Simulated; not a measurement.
Relaxation of C2H6AlBSi (11 atoms, charge 0, multiplicity 1), to a largest force component of 0.02 eV/Å in at most 40 steps.

Method: RKS PBE/STO-3G.

```xyz
11
Properties=species:S:1:pos:R:3
B -0.035 -0.331 2.713
C 0.154 -0.722 1.223
C 0.590 -1.731 0.301
Al 0.117 -0.218 -0.526
Si -0.322 1.231 -2.352
H -0.532 0.796 2.937
H 0.210 -1.022 3.588
H 1.087 -2.704 0.177
H -1.431 2.162 -1.969
H 0.897 2.024 -2.558
H -0.669 0.459 -3.514
```

Task: Where does it end, and by what steps?

Result: The forces met the threshold. Limits of this set-up: minimal basis. After 30 steps the energy has fallen by 1.958 eV; H7 moved furthest, 2.14 Å. Joined: B1–Al4 (3.24 → 2.18 Å).

```csv
step,energy less start (eV),largest force component (eV/Å),accepted
0,0.0000,2.223,yes
2,-0.6154,0.780,yes
4,-0.7432,0.583,yes
6,-0.8925,0.596,yes
8,-1.0041,1.161,yes
10,-1.2091,0.471,yes
12,-1.3143,0.558,yes
14,-1.4064,0.657,yes
16,-1.4682,1.687,yes
18,-1.7058,0.894,yes
20,-1.8008,1.462,no
22,-1.9394,0.158,yes
24,-1.9566,0.151,yes
26,-1.9579,0.066,yes
28,-1.9584,0.044,yes
30,-1.9584,0.013,yes
```

```xyz
11
Properties=species:S:1:pos:R:3
B 0.094 -0.018 2.054
C 0.202 -1.385 1.474
C 0.214 -2.036 0.291
Al 0.021 -0.231 -0.114
Si -0.192 1.211 -1.869
H -0.939 0.341 2.490
H 1.071 0.537 2.404
H 0.311 -3.113 0.084
H -1.402 2.010 -1.733
H 0.945 2.120 -1.919
H -0.259 0.507 -3.142
```

Whether the end is a true minimum wasn't checked by a vibrational analysis.

Run time: 65 s on 1 thread of Arm Neoverse V1 (shared host), peak memory 0.13 GiB.
